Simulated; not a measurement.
Isolated molecules relaxed with PBE0-D4/def2-TZVP; ΔE leaves out vibrations. CCSD(T)/CBS is the MP2 limit (def2-TZVPP, def2-QZVPP) plus CCSD(T) − MP2 in def2-TZVPP, frozen cores. Functionals use def2-TZVPP. B3LYP here is the variant with VWN-RPA as its local correlation; programs differ in this. For Ge outer-core shells are correlated without core-valence functions, which leaves a few kJ/mol of doubt a bond. Scalar relativity is left out up to krypton. One conformer a species, not always the lowest.

Consider the germylene formation by 1,1-elimination: `Cl[SiH2][CH2][GeH3]` → `C[SiH2]Cl` + `[GeH2]`.

```json
{"level": "revPBE-D4", "ΔE (kJ/mol)": "147.3", "difference from CCSD(T)/CBS": "-15.6"}
{"level": "r2SCANh-D4", "ΔE (kJ/mol)": "171.0", "difference from CCSD(T)/CBS": "8.1"}
{"level": "BHLYP-D4", "ΔE (kJ/mol)": "152.0", "difference from CCSD(T)/CBS": "-10.9"}
{"level": "CAM-B3LYP-D4", "ΔE (kJ/mol)": "151.5", "difference from CCSD(T)/CBS": "-11.4"}
{"level": "PBE-QIDH", "ΔE (kJ/mol)": "178.3", "difference from CCSD(T)/CBS": "15.4"}
{"level": "PBE0", "ΔE (kJ/mol)": "157.1", "difference from CCSD(T)/CBS": "-5.8"}
{"level": "B3LYP", "ΔE (kJ/mol)": "126.0", "difference from CCSD(T)/CBS": "-36.9"}
{"level": "r2SCANh", "ΔE (kJ/mol)": "168.3", "difference from CCSD(T)/CBS": "5.4"}
{"level": "MP2/def2-TZVPP", "ΔE (kJ/mol)": "184.1", "difference from CCSD(T)/CBS": "21.2"}
{"level": "CCSD/def2-TZVPP", "ΔE (kJ/mol)": "160.6", "difference from CCSD(T)/CBS": "-2.3"}
{"level": "CCSD(T)/CBS", "ΔE (kJ/mol)": "162.9", "difference from CCSD(T)/CBS": "0"}
```

Largest T1 diagnostic among the species: 0.012.

At CCSD(T), def2-SVP lies −10.8 kJ/mol from the extrapolated value and def2-TZVPP +3.7 kJ/mol. The D4 term adds +14.5 kJ/mol with B3LYP and +7.9 kJ/mol with PBE0; it sums over pairs of atoms, weighted by their polarisabilities, and B3LYP, whose exchange is more repulsive, gets the larger term.

CCSD(T)/CBS has its own doubt, a few kJ/mol and more with outer-core shells, so smaller differences from it don't rank the levels.

Wall times of runs on species here (3 to 11 atoms): CCSD(T)/def2-SVP single point (3 runs), 0.55 to 3.7 s each; PBE-D4/def2-TZVPP single point (3 runs), 0.6 to 2.5 s each; CAM-B3LYP-D4/def2-TZVPP single point (3 runs), 0.7 to 3.8 s each; B3LYP-D4/def2-TZVPP single point (3 runs), 0.7 to 4.8 s each; MP2/def2-QZVPP single point (2 runs), 16 to 19 s each; PBE0-D4/def2-TZVP vibrational analysis (3 runs), 3 to 94 s each. They ran on 2 to 4 threads of Intel Xeon 6975P-C (where recorded). Some hosts were shared with other jobs. The program was a development build.
